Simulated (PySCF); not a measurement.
Family: icosahedral heteroboranes. Isolated molecules, 0 K electronic values unless said otherwise. Each species was relaxed from one start; no search for lower structures was made at this level. In the def2 sets, heavy atoms carry core potentials.

All values below come from B3LYP-D3(BJ)/def2-SVPD // PBE0-D3(BJ)/def2-SVP (PySCF). All candidates: neutral, multiplicity 1. B3LYP has the VWN-RPA correlation part, as in Gaussian. 

| Property | Result |
|---|---|
| HOMO–LUMO gap | 7.57 eV |
| HOMO | -8.47 eV |
| LUMO | -0.91 eV |

Task: Which member has these values?
A. TeB11H11
B. SeB11H11
C. ortho-As2B10H10
D. para-Si2B10H12

Result: D, para-Si2B10H12. The others give SeB11H11: 6.75 eV, -8.88 eV, -2.14 eV; ortho-As2B10H10: 6.17 eV, -8.36 eV, -2.19 eV; TeB11H11: 6.04 eV, -8.67 eV, -2.64 eV
